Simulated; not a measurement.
Be+, configuration [He] 2s1. Method: scalar-relativistic Kohn-Sham, PW91, spin-unpolarised, spherical densities, finite nucleus; Fermi nuclear charge, rms radius 2.519 fm; without spin polarisation the odd electron is poorly described; computed with a radial shooting solver on a logarithmic mesh with Libxc functionals.

Unscreened Slater integrals over Kohn-Sham orbitals (hartree).

| integral | value |
|---|---|
| F0(2s,2s) | 0.39492 |
| F0(2s,1s) | 0.55266 |
| G0(2s,1s) | 0.040115 |
| F0(1s,1s) | 2.2559 |

The run behind this took 0.07 s on one thread (processor not recorded).
